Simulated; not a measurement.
Results of a calculation; reference values are marked as such.
All-electron atom: Pa35+ in [Kr] 4d10 4f10.

Level of theory: non-relativistic Kohn-Sham, LB94 model potential, spin-polarised, spherical densities, point nucleus; open shells are filled with parallel spins first (spin-orbit coupling, left out, can overturn this in heavy ions); relativity is left out, which matters for an element this heavy (a radial shooting solver on a logarithmic mesh with Libxc functionals).

Energy parts (eV):
kinetic: 664168.46
electron-nucleus: -1506406.53
Hartree: 189006.34
(The LB94 potential has no energy functional, so no total or exchange-correlation energy is given.)

Orbitals (lengths in bohr, moments of r in powers of bohr):
| orbital | occ. | eigenvalue (eV) | <r^2> | <1/r> |
|---|---|---|---|---|
| 1s up | 1 | -99632.40 | 0.0003683 | 90.48 |
| 1s down | 1 | -99632.40 | 0.0003683 | 90.48 |
| 2s up | 1 | -18239.36 | 0.005655 | 21.45 |
| 2s down | 1 | -18239.63 | 0.005655 | 21.45 |
| 2p up | 3 | -17688.65 | 0.004150 | 21.51 |
| 2p down | 3 | -17688.84 | 0.004150 | 21.51 |
| 3s up | 1 | -5456.077 | 0.03390 | 8.464 |
| 3s down | 1 | -5454.146 | 0.03386 | 8.470 |
| 3p up | 3 | -5186.559 | 0.03092 | 8.433 |
| 3p down | 3 | -5185.011 | 0.03088 | 8.438 |
| 3d up | 5 | -4682.419 | 0.02339 | 8.382 |
| 3d down | 5 | -4681.717 | 0.02336 | 8.385 |
| 4s up | 1 | -2167.579 | 0.1459 | 3.928 |
| 4s down | 1 | -2161.138 | 0.1462 | 3.922 |
| 4p up | 3 | -2042.874 | 0.1451 | 3.866 |
| 4p down | 3 | -2036.375 | 0.1455 | 3.860 |
| 4d up | 5 | -1811.945 | 0.1407 | 3.745 |
| 4d down | 5 | -1805.314 | 0.1410 | 3.739 |
| 4f up | 7 | -1498.860 | 0.1236 | 3.557 |
| 4f down | 3 | -1492.447 | 0.1238 | 3.556 |

The highest occupied level is 4f down at -1492.4 eV. For comparison, the ionisation energy in NIST's Atomic Spectra Database is 1450 eV (theoretical). In exact Kohn-Sham theory the highest level is minus the ionisation energy, but local and semilocal functionals leave it too shallow, through self-interaction and a potential that decays too fast; potentials with the right tail come closer.

Time and hardware: the calculation behind this took 0.17 s of wall time on one thread (processor not recorded).
